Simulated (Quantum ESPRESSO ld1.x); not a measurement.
Values are calculated unless marked as measured or tabulated.
Species: the thorium ion Th8+. Configuration: [Hg] 6p2 (the NIST ground configuration). Code: ld1.x of Quantum ESPRESSO 7.5. Model: scalar-relativistic Kohn-Sham, LDA (Slater exchange, VWN5 correlation), spin-polarised, spherical densities, point nucleus; open shells are filled with parallel spins first.

Normalised radial functions P(r) = r R(r), r in bohr:

```
   r/bohr * 5d up, o 5f up (the largest magnitude, 1.05, reaches the edge; | marks zero, & curves that meet)
 0.000992                             &
  0.00154                             &
 0.002373                             &
 0.003654                             &
 0.005674                             &
  0.00874                             &
  0.01346                             o*
   0.0209                             o*
   0.0322                             o   *
   0.0496                             |o      *
  0.07701                             | o         *
   0.1186                             |     o  *
   0.1827                        *    |          o
   0.2837            *                |           o
    0.437                            *| o
   0.6731              o              |                          *
    1.045    o                        |                          *
     1.61          o                  |        *
     2.48                       o     |*
     3.85                            o*
```

5d up: eigenvalue -183.86 eV, 2 radial nodes at r = 0.161, 0.443 bohr, <r> = 0.918 bohr, 90 % of the charge inside 1.33 bohr. 5f up (empty): eigenvalue -92.160 eV, 1 radial node at r = 0.458 bohr, <r> = 1.28 bohr, 90 % of the charge inside 1.93 bohr.

Time and hardware: the run behind this took 1 s (wall time) on one thread of Intel Xeon at 2.6 GHz. The host was shared with other jobs, which can slow a run.
